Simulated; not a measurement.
At+, configuration [Hg] 6p4. All-electron calculation, scalar-relativistic Kohn-Sham, SCAN, spin-unpolarised, spherical densities, finite nucleus; meta-GGA in the generalised Kohn-Sham scheme; Fermi nuclear charge, rms radius 5.5391 fm. Program: a radial shooting solver on a logarithmic mesh with Libxc functionals.

Radial electron density D(r) = 4 pi r^2 rho(r):

```
   r/bohr * D(r) (the largest magnitude, 163, reaches the edge; | marks zero)
 0.002296 |              *
 0.002673 |                *
 0.003112 |                    *
 0.003594 |                       *
 0.004184 |                          *
  0.00487 |                              *
  0.00567 |                                 *
 0.006601 |                                    *
 0.007684 |                                      *
 0.008946 |                                       *
  0.01041 |                                       *
  0.01203 |                                       *
    0.014 |                                     *
   0.0163 |                                    *
  0.01898 |                                   *
  0.02209 |                                   *
  0.02572 |                                      *
  0.02994 |                                          *
  0.03485 |                                                *
  0.04025 |                                                    *
  0.04686 |                                                      *
  0.05455 |                                                    *
  0.06351 |                                                *
  0.07393 |                                            *
  0.08607 |                                          *
   0.1002 |                                             *
   0.1167 |                                                 *
   0.1347 |                                                   *
   0.1568 |                                               *
   0.1826 |                                      *
   0.2126 |                               *
   0.2474 |                             *
   0.2881 |                                 *
   0.3354 |                                   *
   0.3904 |                               *
   0.4509 |                        *
   0.5249 |                *
   0.6111 |           *
   0.7114 |         *
   0.8281 |         *
   0.9641 |       *
    1.122 |     *
    1.307 |   *
    1.509 |  *
    1.757 | *
    2.045 |*
    2.381 |*
    2.772 |*
    3.227 *
    3.756 *
    4.373 *
     5.05 *
    5.879 *
    6.844 *
    7.968 *
```

D(r) has 4 maxima, at r = 0.00993, 0.0472, 0.132, 0.333 bohr, and minima at 0.0196, 0.0840, 0.236 bohr, inside which lie 1.87, 10.96, 30.00 electrons.

Time and hardware: the calculation behind this took 0.17 s (wall time) on one thread (processor not recorded).
